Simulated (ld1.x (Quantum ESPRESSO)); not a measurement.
**Np RRKJ: all-electron and pseudo phase curves**

Np, norm-conserving RRKJ (Kleinman–Bylander form), made with ld1.x (Quantum ESPRESSO) 7.5 (PBE, scalar-relativistic). Core [Xe] 4f14 5d10 6s2, reference 5f4 6p6 6d1 7s1 7p1. Waves: 6p (bound): rc 2.25 bohr; 6d (bound): rc 3.90 bohr; 5f (bound): rc 1.75 bohr; 7s (bound): rc 3.55 bohr. Local part: the s channel. Core correction: Bessel-smoothed model core inside 0.80 bohr.

Occupied shells without a wave of their own: 7p. They enter only through the test configuration that unscreens the potential, and ld1.x also counts them in the model core charge.

The phase is arctan(r·u′/u) with u = r·R(r), unwrapped; energies in Ry, scanned from -4 to 5 Ry. A pole is an energy at which the radial function vanishes at the test radius. The pseudo phase is shifted by a multiple of π to meet the all-electron one at the reference energy, and phase errors are pseudo minus all-electron; the curves can meet again beyond the range given. Levels narrower than the energy grid can be missing from the lists of poles. n/a: not evaluated, since a narrow level or a reset projector energy made the automatic matching unsafe.

Question: For each channel, where are the poles, and over which energies does the pseudopotential scatter like the atom?

Answer:

```json
{"channel": "s", "radius (bohr)": "4.26", "reference energy (Ry)": "-0.38", "poles, all-electron": "0.20, 3.60", "poles, pseudo": "0.18, 2.63", "unbroken range about the reference energy with phases within 0.05 rad": "n/a", "phase error 1 Ry above the reference energy (rad)": "n/a"}
{"channel": "p", "radius (bohr)": "4.26", "reference energy (Ry)": "-1.87", "poles, all-electron": "-1.86, 1.06, 4.81", "poles, pseudo": "-1.86, 1.49", "unbroken range about the reference energy with phases within 0.05 rad": "below -0.4", "phase error 1 Ry above the reference energy (rad)": "+0.009"}
{"channel": "d", "radius (bohr)": "4.26", "reference energy (Ry)": "-0.25", "poles, all-electron": "-0.04, 2.50", "poles, pseudo": "-0.03, 2.95", "unbroken range about the reference energy with phases within 0.05 rad": "below 0.6", "phase error 1 Ry above the reference energy (rad)": "+0.092"}
{"channel": "f", "radius (bohr)": "4.26", "reference energy (Ry)": "-0.42", "poles, all-electron": "-0.40, 1.69, 4.73", "poles, pseudo": "-0.40, 2.26", "unbroken range about the reference energy with phases within 0.05 rad": "below 0.2", "phase error 1 Ry above the reference energy (rad)": "+0.324"}
```

ld1.x takes every shell without a wave as core, so the model core holds the 7p electrons as well and exchange and correlation see them twice. This cancels in the reference configuration, but the file is broken for other ones, and its errors say nothing about a proper core correction.

Phases in the f channel:

```csv
E (Ry),all-electron,pseudo
-4.00,1.456,1.456
-3.52,1.449,1.450
-3.04,1.441,1.441
-2.56,1.430,1.430
-2.08,1.416,1.417
-1.60,1.397,1.398
-1.12,1.369,1.370
-0.64,1.309,1.312
-0.16,-1.866,-1.856
0.32,-2.131,-2.062
0.80,-3.829,-3.152
1.28,-4.570,-4.398
1.76,-4.731,-4.619
2.24,-4.850,-4.709
2.72,-5.127,-4.773
3.20,-7.211,-4.842
3.68,-7.688,-4.969
4.16,-7.791,-5.538
4.64,-7.845,-7.383
```

Cost: the run behind this needed 1.9 s of wall time on one thread (processor not recorded).
